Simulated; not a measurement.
Q: Db9+, configuration [Rn] 5f9.75 6f0.25 (fractional occupations, a model configuration). All-electron calculation, scalar-relativistic Kohn-Sham, revPBE, spin-unpolarised, spherical densities, finite nucleus; Fermi nuclear charge, rms radius 5.96 fm (estimated from 0.836 A^(1/3) + 0.57 fm). Program: a radial shooting solver on a logarithmic mesh with Libxc functionals. Some entries of the table are withheld. Estimate them.

| orbital | occ. | eigenvalue (eV) | r(max) (bohr) |
|---|---|---|---|
| 1s | 2 | -161785.9 | 0.006213 |
| 2s | 2 | -32056.01 | 0.03880 |
| 2p | 6 | -25158.20 | 0.03476 |
| 3s | 2 | -8542.196 | (1) |
| 3p | 6 | -6681.401 | 0.1176 |
| 3d | 10 | -5390.892 | 0.09690 |
| 4s | 2 | -2455.287 | 0.2463 |
| 4p | 6 | -1850.907 | (2) |
| 4d | 10 | -1358.907 | 0.2727 |
| 4f | 14 | -878.2061 | 0.2314 |
| 5s | 2 | -704.2512 | 0.4957 |
| 5p | 6 | -506.0797 | 0.5590 |
| 5d | 10 | -331.1168 | 0.6170 |
| 6s | 2 | -219.7373 | 0.9916 |
| 5f | 9.75 | -167.5196 | 0.7005 |
| 6p | 6 | -163.7295 | 1.168 |
| 6f | 0.25 | -71.1438 | 1.969 |

A: 
(1) 3s r(max) (bohr): 0.1112
(2) 4p r(max) (bohr): 0.2702

Timing: the calculation behind this took 0.17 s of wall time on one thread (processor not recorded).
